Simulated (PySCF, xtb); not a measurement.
Ga(H)2(F)(NH3) (FGaH5N), SMILES N.[F][GaH2] (of its parts, which are bonded in the computed structure), neutral, multiplicity 1.

GFN2-xTB (xtb) at its own geometry gives an orbital gap of 7.48 eV and a dipole moment of 6.15 D.

The structure is a stationary point at PBE0-D3(BJ)/def2-SVP.

Problem. What does HF/def2-TZVPD (PySCF) give? (The exact figures need the calculation; the answer reports its results.)

Solution. gap 12.45 eV (levels -11.10 and 1.35 eV), dipole 5.36 D.
